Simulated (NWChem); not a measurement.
```csv
,SMILES,formula,geometry optimised at
A,[BiH2][SiH3],SiBiH5,PBE0/def2-SVP
B,[OH2]->[AgH],AgH3O,PBE-D3(BJ)/def2-SVP
C,[SbH3],SbH3,PBE0-D3(BJ)/def2-TZVP
D,[SiH2](F)O,SiH3OF,B3LYP/6-31G* (spherical d)
```

Question: Rank by lowest singlet excitation energy, lowest first, as NWChem gives it at PBE/def2-SVP, TDA; def2 core potentials past Kr. Flexible species stand in one conformer each, which need not be the lowest.

Answer: B (3.95 eV), A (5.72 eV), C (6.45 eV), D (7.82 eV)
